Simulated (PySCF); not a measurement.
Compound: C4H5N3O.
SMILES with atom numbers: `[CH3:1][O:2][c:3]1[cH:4][n:5][n:6][cH:7][n:8]1`

Probes without a nucleus sit at each ring's centroid and 1 Å off its mean plane on both sides; NICS is minus the shielding there, NICSzz its component along the normal. Level: GIAO PBE0/pcSseg-1 (PySCF, non-relativistic, gas phase) on the GFN2-xTB geometry, one conformer.

Ring bond lengths (Å), with Mayer bond orders in brackets: C3–C4 1.417 (1.20), C4–N5 1.307 (1.57), N5–N6 1.313 (1.26), N6–C7 1.310 (1.53), C7–N8 1.332 (1.40), N8–C3 1.325 (1.44).

What do the NICS probes read (ppm)?

```
             ring                                                 type  NICS(0)  NICS(1), two faces  NICS(1)zz, two faces  rms pucker (Å)  centre to ring atoms, mean (Å)
C3–C4–N5–N6–C7–N8  6-membered ring with 3 N; formal bonds all aromatic     -4.3       -10.0 / -10.0         -24.4 / -24.4            0.00                            1.33
```

What do they say, and how far can they be read as aromaticity?

- C3–C4–N5–N6–C7–N8: mean NICS(1)zz -24.4 ppm, shielded. For a flat ring without four-coordinate atoms the NICS criterion counts such a value as aromatic. NICS(0) lies 6 ppm above the mean NICS(1).

And the bond-length index? Use HOMA with the parameters of Krygowski (1993).

- C3–C4–N5–N6–C7–N8: HOMA 0.94; the largest term is that of C3–C4, α(R − Ropt)² = 0.21. The geometric and the magnetic index point the same way.

How shielded are the nuclei of the rings and their hydrogens (means over atoms taken as equivalent)?

| atoms | environment | σ isotropic (ppm) | principal values of the symmetric part, first atom (ppm) |
| --- | --- | --- | --- |
| C3 | aromatic carbon bearing oxygen | 17.4 | -70.5, 6.2, 116.6 |
| C4 | aromatic CH next to a ring nitrogen | 39.1 | -78.9, 55.5, 140.7 |
| N5 | pyridine-type nitrogen | -220.3 | -688.6, -218.2, 245.9 |
| N6 | pyridine-type nitrogen | -132.2 | -465.7, -181.9, 250.9 |
| C7 | aromatic CH next to a ring nitrogen | 26.2 | -76.5, 34.0, 121.3 |
| N8 | pyridine-type nitrogen | -14.3 | -231.4, -85.3, 273.9 |
| H on C4 | aromatic hydrogen | 22.37 | 19.1, 19.9, 28.1 |
| H on C7 | aromatic hydrogen | 22.28 | 18.3, 21.5, 27.1 |

The values belong to the conformer `[CH3:1][O:2][c:3]1[cH:4][n:5][n:6][cH:7][n:8]1`: C1–O2–C3–C4 180°.

Timing: the PBE0/pcSseg-1 NMR shielding run behind this (13 atoms in its input) took 38 s on one thread of Intel Xeon Platinum 8488C, with a peak memory of 0.73 GiB. The host was shared with other jobs.
